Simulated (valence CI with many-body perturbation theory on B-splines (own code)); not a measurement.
# Md¹⁸⁺: calculated level list

Computed by configuration interaction combined with many-body perturbation theory (CI+MBPT): five valence electrons over a frozen Dirac-Fock core [Xe] 4f14 5d10, a basis of 7 s, 7 p, 7 d, 7 f, 4 g, 2 h functions for each j, with the one-electron correlation potential Σ1, the two-electron term Σ2, the three-electron term Σ3, Breit, model QED; selected CI, second order for the rest, scaled by the run's own slope (own B-spline code, finite nucleus).

No measured spectrum was set against this ion. As an estimate, terms of the open shell hold to a few per cent of their energy, and close levels can change places; configurations with another count of f electrons can be misplaced by thousands of cm⁻¹. Among the levels kept, up to 1400 cm⁻¹ of a level comes from second order outside the variational space, and about a tenth of that is noise between levels of different J, which matters for small intervals.

Levels 46 to 90 of 227, with energies above the lowest level, (5f5/2^3 6s^2) J=9/2. "Leading %" is the weight of the configuration and term that name the level; weights of strongly mixed levels are sums over their largest components and can fall short. In the jj column 3d3/2^4 stands for four electrons in 3d with j = 3/2. Lifetimes count E1, E2, E3, M1 and M2 decay at the calculated energies, and are blank where another channel may lead or the interval is too uncertain; long ones can be off by a factor of two.

```csv
No.,Configuration,Term,J,E (cm⁻¹),Leading %,g,Lifetime,Leading jj
46,5f³6s²,²D°,3/2,103200,47,1.092,1.09 ms,5f7/2^3 6s^2 (84 %)
47,5f²6s²6p,²I°,13/2,104930,36,1.061,5.74 ms,5f5/2 5f7/2 6s^2 6p1/2 (77 %)
48,5f³6s²,²G°,7/2,106130,50,1.031,1.89 ms,5f5/2 5f7/2^2 6s^2 (78 %)
49,5f²6s²6p,²D°,3/2,106520,28,1.188,3.88 ms,5f5/2 5f7/2 6s^2 6p1/2 (82 %)
50,5f³6s²,²F°,7/2,107820,49,1.121,2.18 ms,5f5/2^2 5f7/2 6s^2 (35 %)
51,5f³6s²,²G°,9/2,108160,67,1.070,1.89 ms,5f5/2 5f7/2^2 6s^2 (57 %)
52,5f³6s²,²D°,5/2,109740,33,1.120,1.24 ms,5f7/2^3 6s^2 (49 %)
53,5f²6s²6p,⁴G°,11/2,110310,37,1.155,1.94 ms,5f7/2^2 6s^2 6p1/2 (39 %)
54,5f²6s²6p,⁴P°,1/2,110950,43,1.628,6.08 ms,5f5/2 5f7/2 6s^2 6p1/2 (98 %)
55,5f³6s²,²D°,5/2,116430,23,1.074,1.51 ms,5f5/2 5f7/2 6s^2 6p1/2 (59 %)
56,5f²6s²6p,²F°,7/2,122730,31,1.188,1.69 ms,5f7/2^2 6s^2 6p1/2 (92 %)
57,5f²6s²6p,⁴D°,3/2,126880,35,1.299,2.03 ms,5f5/2 5f7/2 6s^2 6p1/2 (89 %)
58,5f²6s²6p,²H°,11/2,127930,47,1.043,2.08 ms,5f7/2^2 6s^2 6p1/2 (49 %)
59,5f²6s²6p,²G°,9/2,129840,34,1.085,785 μs,5f7/2^2 6s^2 6p1/2 (90 %)
60,5f²6s²6p,²K°,13/2,131770,38,1.044,876 μs,5f7/2^2 6s^2 6p1/2 (75 %)
61,5f³6s²,²F°,5/2,135110,28,0.907,2.49 ms,5f5/2 6s^2 6p1/2^2 (58 %)
62,5f²6s²6p,²P°,3/2,142310,28,1.398,1.20 ms,5f7/2^2 6s^2 6p1/2 (91 %)
63,5f³6s²,²F°,7/2,142310,61,1.103,641 μs,5f7/2^3 6s^2 (62 %)
64,5f²6s²6p,²F°,5/2,147040,33,1.099,842 μs,5f7/2^2 6s^2 6p1/2 (84 %)
65,5f³6s²,²F°,5/2,151270,68,0.861,1.29 ms,5f5/2 5f7/2^2 6s^2 (55 %)
66,5f6s²6p²,²F°,7/2,177050,24,1.143,1.27 ms,5f7/2 6s^2 6p1/2^2 (83 %)
67,5f²6s²6p,²P°,1/2,180300,83,0.662,404 μs,5f7/2^2 6s^2 6p1/2 (89 %)
68,5f⁴6s,⁶I,7/2,195090,71,0.519,265 ns,5f5/2^4 6s (68 %)
69,5f⁴6s,⁶I,9/2,203560,66,0.875,182 ns,5f5/2^4 6s (48 %)
70,5f⁴6s,⁴F,3/2,212320,33,0.576,16.8 ns,5f5/2^4 6s (75 %)
71,5f⁴6s,⁶I,11/2,215870,81,1.037,688 ns,5f5/2^3 5f7/2 6s (72 %)
72,5f⁴6s,⁶F,5/2,216090,24,1.193,11.9 ns,5f5/2^4 6s (70 %)
73,5f⁴6s,⁶F,1/2,223290,74,-0.488,77.9 ns,5f5/2^3 5f7/2 6s (87 %)
74,5f⁴6s,⁶I,9/2,224650,21,1.031,29.4 ns,5f5/2^3 5f7/2 6s (41 %)
75,5f⁴6s,⁶I,13/2,225270,73,1.118,553 ns,5f5/2^3 5f7/2 6s (49 %)
76,5f³6s6p,⁶K,9/2,226070,52,0.669,1.95 ns,5f5/2^3 6s 6p1/2 (85 %)
77,5f⁴6s,⁶F,3/2,227230,43,0.688,29.9 ns,5f5/2^3 5f7/2 6s (81 %)
78,5f⁴6s,⁴G,7/2,227680,27,1.046,27.1 ns,5f5/2^3 5f7/2 6s (72 %)
79,5f⁴6s,⁶G,5/2,229910,45,0.914,23.7 ns,5f5/2^3 5f7/2 6s (85 %)
80,5f⁴6s,⁶I,15/2,231990,50,1.147,1.28 μs,5f5/2^3 5f7/2 6s (55 %)
81,5f⁴6s,⁶F,7/2,232190,36,1.250,23.3 ns,5f5/2^3 5f7/2 6s (75 %)
82,5f⁴6s,⁶S,5/2,234960,45,1.658,158 ns,5f5/2^3 5f7/2 6s (72 %)
83,5f⁴6s,⁴I,9/2,236530,48,0.986,62.2 ns,5f5/2^3 5f7/2 6s (85 %)
84,5f⁴6s,⁴K,11/2,237610,46,0.950,51.2 ns,5f5/2^3 5f7/2 6s (83 %)
85,5f⁴6s,⁴K,17/2,237830,35,1.173,158 ns,5f5/2^3 5f7/2 6s (59 %)
86,5f⁴6s,⁴L,13/2,241810,47,0.915,151 ns,5f5/2^3 5f7/2 6s (72 %)
87,5f⁴6s,⁶G,7/2,242370,26,0.927,14.2 ns,5f5/2^3 5f7/2 6s (53 %)
88,5f⁴6s,⁶F,11/2,242450,24,1.170,23.1 ns,5f5/2^3 5f7/2 6s (52 %)
89,5f³6s6p,⁶K,11/2,243460,48,0.907,587 ps,5f5/2^3 6s 6p1/2 (51 %)
90,5f⁴6s,⁶D,1/2,244370,55,2.919,42.4 ns,5f5/2^4 6s (64 %)
```

Where two levels of one J and parity lie close, their mixing, g and order are uncertain.

The calculation behind this took 27 min of wall time on one thread of Intel Xeon at 2.3 GHz. The host was shared, so the time is rough.
